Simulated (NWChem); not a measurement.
Species: AlH4OCl; SMILES of its parts O.[AlH2][Cl]

```xyz
7

Al     0.8383    -0.5079    -0.0063
H      1.5746    -0.8608    -1.3631
H      1.3565    -0.9988     1.4174
Cl    -0.2315     1.3775    -0.0027
O     -0.9035    -1.5125    -0.0677
H     -1.5695    -0.8031    -0.0957
H     -1.0957    -2.0516     0.7121
```
Atoms are numbered in this order, from 1.

The geometry was optimised at PBE0/def2-SVP.

List the 6 lowest vertical singlet excitations from B3LYP/6-31G* (spherical d), full TDDFT (NWChem).


| state | energy (eV) | oscillator strength | leading excitation (squared amplitude) |
|---|---|---|---|
| S1 | 6.03 | 0.000 | HOMO → LUMO (0.99) |
| S2 | 7.03 | 0.012 | HOMO → LUMO+1 (0.83) |
| S3 | 7.10 | 0.041 | HOMO−1 → LUMO (0.63) |
| S4 | 7.16 | 0.027 | HOMO−2 → LUMO (0.64) |
| S5 | 7.46 | 0.018 | HOMO−3 → LUMO (0.98) |
| S6 | 7.90 | 0.083 | HOMO−1 → LUMO+1 (0.96) |
